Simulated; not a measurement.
Molecule: C$_{3}$H$_{9}$AlO, charge 0, multiplicity 1. SMILES: [Al]([O]C)([CH3])[CH3]

Atoms: C1, O2, Al3, C4, C5, H6, H7, H8, H9, H10, H11, H12, H13, H14. Bonds: C1-O2, C1-H6, C1-H7, C1-H8, O2-Al3, Al3-C4, Al3-C5, C4-H9, C4-H10, C4-H11, C5-H12, C5-H13, C5-H14.

Optimised bond lengths (Å) and angles (degrees) at several levels: HF/def2-TZVP with the program; SVWN5/def2-TZVP with the program; r2SCAN/def2-TZVP with the program; B3LYP-D3(BJ)/def2-TZVP with the program; wB97X-V/def2-TZVP with the program.

```csv
coordinate,HF/def2-TZVP,SVWN5/def2-TZVP,r2SCAN/def2-TZVP,B3LYP-D3(BJ)/def2-TZVP,wB97X-V/def2-TZVP
C1-O2,1.383,1.388,1.405,1.404,1.404
C1-H6,1.086,1.106,1.096,1.094,1.096
C1-H8,1.088,1.110,1.099,1.097,1.099
O2-Al3,1.676,1.695,1.700,1.698,1.699
Al3-C4,1.965,1.938,1.953,1.957,1.956
Al3-C5,1.958,1.930,1.944,1.949,1.948
C4-H9,1.087,1.103,1.093,1.093,1.095
C4-H10,1.087,1.102,1.095,1.092,1.095
O2-C1-H6,110.3,110.6,110.1,110.1,110.1
O2-C1-H8,112.3,112.9,112.7,112.6,112.5
```
